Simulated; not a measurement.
Ac4+, configuration [Hg] 6p5 (the NIST ground configuration).

All-electron calculation, Dirac Kohn-Sham, PBE, spin-unpolarised, spherical densities, point nucleus; open shells are shared between the two j in proportion to 2j + 1. Program: a radial shooting solver on a logarithmic mesh with Libxc functionals.

Energy parts (eV):
| part | energy |
|---|---|
| total | -701593.25 |
| kinetic | 846281.45 |
| electron-nucleus | -1796209.88 |
| Hartree | 260566.58 |
| exchange-correlation | -12231.39 |

Orbitals (lengths in bohr, moments of r in powers of bohr; r(max) is where P^2 peaks; r(90%) holds 90 % of the orbital's charge):
| orbital | occ. | eigenvalue (eV) | <r^4> | r(max) | r(90%) |
|---|---|---|---|---|---|
| 1s1/2 | 2 | -106926.8 | 2.327e-07 | 0.008600 | 0.0264 |
| 2s1/2 | 2 | -19746.51 | 0.00003214 | 0.05100 | 0.0938 |
| 2p1/2 | 2 | -19016.94 | 0.00001858 | 0.03671 | 0.0815 |
| 2p3/2 | 4 | -15765.48 | 0.00003335 | 0.04527 | 0.0945 |
| 3s1/2 | 2 | -4949.475 | 0.001147 | 0.1438 | 0.228 |
| 3p1/2 | 2 | -4619.271 | 0.0009798 | 0.1334 | 0.220 |
| 3p3/2 | 4 | -3876.783 | 0.001502 | 0.1504 | 0.244 |
| 3d3/2 | 4 | -3349.463 | 0.0009602 | 0.1160 | 0.219 |
| 3d5/2 | 6 | -3196.377 | 0.001087 | 0.1206 | 0.226 |
| 4s1/2 | 2 | -1256.107 | 0.02377 | 0.3208 | 0.484 |
| 4p1/2 | 2 | -1109.092 | 0.02447 | 0.3172 | 0.488 |
| 4p3/2 | 4 | -918.8885 | 0.03629 | 0.3507 | 0.538 |
| 4d3/2 | 4 | -683.4318 | 0.03907 | 0.3393 | 0.550 |
| 4d5/2 | 6 | -648.1900 | 0.04367 | 0.3491 | 0.566 |
| 4f5/2 | 6 | -339.6789 | 0.05053 | 0.3000 | 0.586 |
| 4f7/2 | 8 | -330.8017 | 0.05340 | 0.3043 | 0.595 |
| 5s1/2 | 2 | -296.7307 | 0.4586 | 0.6749 | 1.01 |
| 5p1/2 | 2 | -241.4600 | 0.5652 | 0.6977 | 1.07 |
| 5p3/2 | 4 | -198.7493 | 0.8476 | 0.7697 | 1.18 |
| 5d3/2 | 4 | -118.2957 | 1.549 | 0.8432 | 1.38 |
| 5d5/2 | 6 | -112.0883 | 1.750 | 0.8676 | 1.42 |
| 5f5/2 | 0 | -32.9494 | 15.82 | 1.203 | 2.47 |
| 5f7/2 | 0 | -32.3602 | 16.95 | 1.226 | 2.52 |
| 6s1/2 | 2 | -73.9338 | 10.60 | 1.454 | 2.22 |
| 6p1/2 | 1.66667 | -57.9894 | 16.28 | 1.589 | 2.47 |
| 6p3/2 | 3.33333 | -50.4464 | 24.34 | 1.763 | 2.73 |
| 7s1/2 | 0 | -28.3173 | 183.4 | 3.112 | 4.51 |

The highest occupied level is 6p3/2 at -50.446 eV. Summed over all electrons, <r^2> = 46.48 bohr^2, which gives a Langevin (diamagnetic) susceptibility term of -36.8 x 10^-6 cm^3/mol. For comparison, the ionisation energy in NIST's Atomic Spectra Database is 55 eV (theoretical). In exact Kohn-Sham theory the highest level is minus the ionisation energy, but local and semilocal functionals leave it too shallow, through self-interaction and a potential that decays too fast; potentials with the right tail come closer.

Beside tabulated values, note that spin-unpolarised runs miss the spin-polarisation part of the exchange energy of open shells.

Cost: the run behind this needed 0.2 s (wall time) on one thread of Arm Neoverse V2. The host was shared, so the time is rough.
